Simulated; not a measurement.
Results of a calculation; reference values are marked as such.
Isoelectronic series with 15 electrons, each ion in its NIST ground configuration. Code: a radial shooting solver on a logarithmic mesh with Libxc functionals. Model: scalar-relativistic Kohn-Sham, r2SCAN, spin-polarised, spherical densities, finite nucleus; open shells are filled with parallel spins first (spin-orbit coupling, left out, can overturn this in heavy ions); meta-GGA in the generalised Kohn-Sham scheme; Fermi nuclear charge, rms radius of each element as measured or else 0.836 A^(1/3) + 0.57 fm. Total energies (hartree) and orbital eigenvalues (Ry) (* marks an orbital that is empty in some or all of the ions):

ion    configuration  E (hartree)   3d down*     3d up*   3p down*      3p up    3s down      3s up
Ba41+   [Ne] 3s2 3p3   -6638.6663  -209.1102  -211.1529  -224.3822  -226.9487  -238.0738  -240.6310
Pm46+   [Ne] 3s2 3p3   -8007.8308  -260.7223  -262.9866  -278.9260  -281.7771  -296.3148  -299.1599
Dy51+   [Ne] 3s2 3p3   -9524.7580  -318.0668  -320.5569  -339.7271  -342.8658  -361.8267  -364.9664
Lu56+   [Ne] 3s2 3p3  -11197.2300  -381.1844  -383.9051  -406.9324  -410.3621  -435.0407  -438.4819
Os61+   [Ne] 3s2 3p3  -13034.4699  -450.1200  -453.0770  -480.7052  -484.4303  -516.4753  -520.2257
Tl66+   [Ne] 3s2 3p3  -15047.3601  -524.9231  -528.1234  -561.2269  -565.2529  -606.7547  -610.8221
Rn71+   [Ne] 3s2 3p3  -17248.6894  -605.6474  -609.0994  -648.6981  -653.0318  -706.6286  -711.0209
Pa76+   [Ne] 3s2 3p3  -19655.1628  -692.3491  -696.0636  -743.3379  -747.9885  -817.0605  -821.7857
Cm81+   [Ne] 3s2 3p3  -22285.4294  -785.0895  -789.0804  -845.3888  -850.3684  -939.1819  -944.2469
Md86+   [Ne] 3s2 3p3  -25164.2071  -883.9317  -888.2170  -955.1149  -960.4394  -1074.472  -1079.882
Sg91+   [Ne] 3s2 3p3  -28321.7448  -988.9425  -993.5452  -1072.805  -1078.496  -1224.779  -1230.537

Timing: 11 timed runs behind this took 0.07 to 0.09 s of wall time each (median 0.08 s), on one thread (processor not recorded).
